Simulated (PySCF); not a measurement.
# Shieldings and the share of exact exchange

Molecule: `F/C=C/[SiH2]O[SiH3]`, C₂H₇FOSi₂.

Molfile (atoms numbered from 1):
```
C2H7FOSi2
     RDKit          3D

 13 12  0  0  0  0  0  0  0  0999 V2000
   -3.1862    1.5075    0.5392 F   0  0  0  0  0  0  0  0  0  0  0  0
   -2.0419    0.9075    0.2361 C   0  0  0  0  0  0  0  0  0  0  0  0
   -1.9124   -0.4148    0.1490 C   0  0  0  0  0  0  0  0  0  0  0  0
   -0.2876   -1.1940   -0.2861 Si  0  0  0  0  0  4  0  0  0  0  0  0
    0.8282    0.0266   -0.4535 O   0  0  0  0  0  0  0  0  0  0  0  0
    2.3510    0.5469   -0.0523 Si  0  0  0  0  0  4  0  0  0  0  0  0
   -1.2306    1.6243    0.0693 H   0  0  0  0  0  0  0  0  0  0  0  0
   -2.8032   -1.0262    0.3359 H   0  0  0  0  0  0  0  0  0  0  0  0
   -0.3874   -1.9498   -1.5695 H   0  0  0  0  0  0  0  0  0  0  0  0
    0.1479   -2.1460    0.7826 H   0  0  0  0  0  0  0  0  0  0  0  0
    3.3191   -0.5910   -0.0769 H   0  0  0  0  0  0  0  0  0  0  0  0
    2.7687    1.5798   -1.0413 H   0  0  0  0  0  0  0  0  0  0  0  0
    2.3435    1.1465    1.3160 H   0  0  0  0  0  0  0  0  0  0  0  0
  1  2  1  0
  2  3  2  0
  3  4  1  0
  4  5  1  0
  5  6  1  0
  2  7  1  0
  3  8  1  0
  4  9  1  0
  4 10  1  0
  6 11  1  0
  6 12  1  0
  6 13  1  0
M  END
```

GIAO shieldings (ppm, equivalent atoms averaged) in PySCF on the PBE0-D3(BJ)/def2-SVP geometry, basis pcSseg-1, gas phase, non-relativistic:

```tsv
functional	exact exchange (%)	σ(F1)	σ(Si4)	σ(Si6)	σ(O5)
BLYP	0	219.0	355.8	368.0	325.9
BP86	0	220.1	359.6	370.4	330.7
PBE	0	216.6	360.0	371.4	331.3
PBE0	25	244.8	376.8	387.6	338.7
mPW1PW91	25	246.1	376.0	386.4	337.9
BHandHLYP	50	271.0	389.1	400.2	340.1
HF	100	306.6	425.6	436.7	348.2
```

Q: Fit each shielding as a line in the percentage of exact exchange.

A: σ(F1) = 220.6 + 0.90 x (rms 3.3 ppm); σ(Si4) = 358.6 + 0.66 x (rms 1.8 ppm); σ(Si6) = 369.8 + 0.66 x (rms 1.5 ppm); σ(O5) = 330.7 + 0.19 x (rms 2.5 ppm). The functionals also differ in their semilocal parts, which the line can't hold; Hartree–Fock has no correlation at all.

Q: What does the line predict for B3LYP (20 %), and what does the run give?

A: σ(F1): 238.6 predicted, 242.2 computed; σ(Si4): 371.8 predicted, 368.8 computed; σ(Si6): 383.0 predicted, 380.3 computed; σ(O5): 334.5 predicted, 332.8 computed ppm.

Cost: 8 timed runs behind this (inputs of 13 atoms) took 6.9 to 20 s of wall time each (median 14 s), on one thread of Arm Neoverse V1. Among them: HF/pcSseg-1 NMR shielding, 6.9 s; B3LYP/pcSseg-1 NMR shielding, 12 s; mPW1PW91/pcSseg-1 NMR shielding, 14 s; PBE0/pcSseg-1 NMR shielding, 14 s; PBE/pcSseg-1 NMR shielding, 20 s; BLYP/pcSseg-1 NMR shielding, 20 s. Each time covers all that its run computed. The hosts were shared with other jobs.
